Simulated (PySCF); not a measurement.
CH$_{9}$BGe$_{2}$O, singlet, geometry from GFN2-xTB, atoms displaced at random by about 0.03 Å a coordinate. Base run: PBE0/STO-3G, gradient run with PySCF.

The PySCF input:
```python
from pyscf import gto, scf, dft

mol = gto.M(
    atom='''
B    -0.12943772   -0.26119606   -0.30817069
Ge   -0.03866856   -1.38444880    1.34215173
H    -0.37190729   -2.81882107    1.14397327
H     1.37049097   -1.48736192    2.01434335
H    -0.95340604   -1.03094404    2.51080132
Ge    0.37761785    1.72829113   -0.27981844
H     1.52358706    2.16936209   -1.18463596
H    -0.80972293    2.69047369   -0.80218203
H     0.73792950    2.32875373    1.02287803
O    -0.47558987   -0.92765046   -1.38851444
C    -0.65339321   -0.48697282   -2.65483899
H    -0.06658097   -0.95789670   -3.31759223
H    -1.74817218   -0.66027956   -2.94562260
H    -0.50022175    0.63790721   -2.74833539
''',
    basis='sto-3g',
    verbose=4,
)

mf = dft.RKS(mol)
mf.xc = 'pbe0'
mf.kernel()
g = mf.nuc_grad_method()
grad = g.kernel()
```

The coordinate followed is y of atom 14.

The base run was repeated with changes; each row names its change, and settings that it needs were set with it.

| change | dE/dx (Eh/bohr) | net force (Eh/bohr) |
|---|---|---|
| base | 0.019839 | 0.000206 |
| density fitting = on; auxbasis_response = off | 0.019782 | 0.002993 |
| grids.level = 5; grid_response = on | 0.019839 | 0.000000 |
| grid_response = on | 0.019844 | 0.000000 |
| grids.level = 1; grid_response = on | 0.019873 | 0.000000 |
| density fitting = on | 0.019836 | 0.000206 |
| finite difference step (bohr) = 0.2; conv_tol = 1e-11 | 0.013661 | - |
| finite difference step (bohr) = 1e-4; conv_tol = 1e-11 | 0.019844 | - |
| conv_tol = 1e-6 | 0.019844 | 0.000206 |
| grids.level = 1; grid_response = off | 0.019836 | 0.000290 |
| conv_tol = 1e-11 | 0.019839 | 0.000206 |
| grids.level = 0; grid_response = off | 0.020138 | 0.003777 |

The net force is zero for an exact gradient.
